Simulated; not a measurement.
`O[SiH]1[CH2][AlH]1`. Total charge 0; spin multiplicity 1.

```
atom    x (Å)    y (Å)    z (Å)
  O1   0.6600   0.2423  -2.0603
 Si2   0.3628  -0.4924  -0.6099
  C3  -1.0398   0.1909   0.4257
 Al4   0.5319   0.1843   1.6154
  H5   1.5495   0.1717  -2.4102
  H6   0.2086  -1.9670  -0.7812
  H7  -2.0481  -0.2186   0.4263
  H8  -1.0994   1.2870   0.2882
  H9   0.8745   0.6018   3.1060
```

List the harmonic frequencies (cm⁻¹, unscaled) at PBE0-D4/def2-TZVP. (Best estimate.)

Computed: 26, 156, 213, 323, 377, 413, 447, 554, 620, 741, 776, 817, 837, 857, 927, 1345, 1916, 2170, 2976, 3150, 3917.

Is this a minimum?

Yes, all 21 modes are real.

Give the ideal-gas thermochemistry at 298.15 K and 1 bar (rigid rotor, harmonic oscillator; point group C1, symmetry number 1).

Zero-point energy 140.9 kJ/mol; H(298) − E = 161.7 kJ/mol; entropy 343.8 J/(mol·K), of which translation 164.7, rotation 108.3, vibration 70.8; G(298) − E = 59.2 kJ/mol. Modes under 100 cm⁻¹ are hindered rotations or soft bends, so the harmonic entropy is rough.

Rotational constants (cm⁻¹)?

0.3568, 0.09186, 0.08306.

Wall-clock times of runs on this molecule (9 atoms): PBE0-D4/def2-TZVP relaxation, 83 s; PBE0-D4/def2-TZVP vibrational analysis, 1.7 min. They ran on 2 threads of Intel Xeon Platinum 8488C. The hosts were shared, and the program was a development build.
